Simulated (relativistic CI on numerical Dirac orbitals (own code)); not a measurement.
Calculated at this level of theory: Dirac-Coulomb-Breit CI, orbitals from a KLI potential per configuration, model QED (radiative potential, 1s self-energy scaled to tabulated hydrogen-like ionisation energies up to Z = 110 and extrapolated), unscaled Slater integrals (own radial code, finite nucleus).

Configuration list (outside the closed core [Ne]): 3s2.3p2, 3s2.3p.3d, 3s.3p3, 3s2.3d2, 3p4, 3s.3p2.3d, 3p2.3d2, 3s.3p.3d2, 3p3.3d, 3s2.3d.4s, 3s2.3p.4s, 3s2.3d.4p, 3s2.3p.4p, 3s.3p.3d.4s, 3s2.3p.4d, 3s2.3p.4f, 3p3.4s, 3s.3p.3d.4p, 3s.3p2.4s, 3p3.4p, 3s2.4s2, 3p2.3d.4s, 3s.3p2.4p, 3s2.3p.5s, 3s2.4s.4p, 3p2.3d.4p, 3s.3p2.4d, 3s2.3p.5p, 3s.3p2.4f, 3s2.3p.5d, 3s2.4p2, 3s2.3p.5f, 3s2.3p.5g, 3s.3p.4s2, 3s2.3p.6s, 3s.3p.4s.4p. Levels of other configurations are missing.

At this charge energies of transitions that change n are usually good to better than 1 %, and those within a shell (Δn = 0) to a few per cent.

Outline of the computed level scheme of Lv CIII. Lowest level of each configuration: 3s2.3p2 3P_0 at 0.00 eV; 3s.3p3 3P°_2 at 4006.35 eV; 3s2.3p.3d 3F°_2 at 4059.74 eV; 3s.3p2.3d 3D_1 at 4403.32 eV; 3p4 3P_2 at 8077.69 eV; 3s2.3d2 3F_2 at 8264.30 eV; 3s.3p.3d2 5G°_2 at 8422.65 eV.

Some strong electric-dipole decays among the lowest 45 levels: 3s2.3d2 3P_0 → 3s2.3p.3d 3D°_1 (8.4e+14 s⁻¹); 3s2.3d2 3F_2 → 3s2.3p.3d 3D°_1 (5.5e+14 s⁻¹); 3s2.3p.3d 3D°_1 → 3s2.3p2 3P_0 (5.1e+14 s⁻¹); 3s.3p2.3d 3D_1 → 3s.3p3 1P°_1 (4.9e+14 s⁻¹); 3s2.3p.3d 3P°_1 → 3s2.3p2 3P_1 (4.3e+14 s⁻¹); 3s2.3p.3d 3D°_2 → 3s2.3p2 1D_2 (4.1e+14 s⁻¹); 3s2.3p.3d 3P°_0 → 3s2.3p2 3P_1 (3.6e+14 s⁻¹); 3s.3p2.3d 3P_0 → 3s.3p3 1P°_1 (3.5e+14 s⁻¹).

LS names give the leading component of a level, which can be under half, so a name can repeat, a term be missing and a line seem to break the LS rules.

Time and hardware: the run behind this took 4.1 s of wall time on one thread (processor not recorded).
